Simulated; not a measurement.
Reaction (redistribution): `N[SiH2][SiH2]CO` + `N[SiH](Cl)Cl` → `N[SiH2][SiH](N)Cl` + `OC[SiH2]Cl`

Computed with an electronic-structure code on PBE0-D4/def2-TZVP structures; ΔE is electronic, products minus reactants. CCSD(T)/CBS adds triple-zeta CCSD(T) − MP2 to the extrapolated MP2 energy (def2 sets, frozen cores). Functionals use def2-TZVPP. B3LYP here is the variant with VWN-RPA as its local correlation; programs differ in this. One conformer a species, not always the lowest.

```
             level  ΔE (kcal/mol)  difference from CCSD(T)/CBS
            PBE-D4           -0.9                          0.1
         r2SCAN-D4           -0.4                          0.6
           PBE0-D4           -0.9                          0.1
          B3LYP-D4           -1.5                         -0.5
           ωB97X-V           -1.2                         -0.2
           ωB97M-V           -1.1                         -0.1
            B2PLYP           -0.8                          0.2
               PBE           -0.4                          0.6
            r2SCAN           -0.3                          0.7
              PBE0           -0.4                          0.6
             B3LYP           -0.7                          0.3
     HF/def2-TZVPP           -1.0                          0.0
    MP2/def2-TZVPP           -0.9                          0.1
SCS-MP2/def2-TZVPP           -0.9                          0.1
   CCSD/def2-TZVPP           -0.7                          0.3
CCSD(T)/def2-TZVPP           -0.6                          0.4
     HF/def2-QZVPP           -1.0                          0.0
    MP2/def2-QZVPP           -1.1                         -0.1
SCS-MP2/def2-QZVPP           -1.1                         -0.1
      HF/CBS(def2)           -1.0                          0.0
     MP2/CBS(def2)           -1.2                         -0.2
    CCSD/CBS(def2)           -1.0                          0.0
       CCSD(T)/CBS           -1.0                            0
```

Largest T1 diagnostic among the species: 0.012.

The D4 term adds −0.8 kcal/mol with B3LYP and −0.4 kcal/mol with PBE0; it sums over pairs of atoms, weighted by their polarisabilities, and B3LYP, whose exchange is more repulsive, gets the larger term.

CCSD(T)/CBS has its own doubt, a few kJ/mol and more with outer-core shells, so smaller differences from it don't rank the levels.

Wall-clock times of runs on species here (7 to 14 atoms): PBE-D4/def2-TZVPP single point (4 runs), 1.4 to 3.5 s each on 2 to 4 threads; r2SCAN-D4/def2-TZVPP single point (4 runs), 2.3 to 6.5 s each on 2 to 4 threads; wB97X-V/def2-TZVPP single point (4 runs), 3.9 to 11 s each on 2 to 4 threads; wB97M-V/def2-TZVPP single point (4 runs), 5.5 to 16 s each on 2 to 4 threads; PBE0-D4/def2-TZVP relaxation (4 runs), 27 to 53 s each on 2 to 4 threads; CCSD(T)/def2-TZVPP single point (4 runs), 4.2 s to 3.9 min each on 2 to 4 threads, plus one NVIDIA H100 GPU for one of the runs. They ran on various AMD EPYC and Arm Neoverse processors. The hosts and some GPUs were shared with other jobs. The program was a development build.
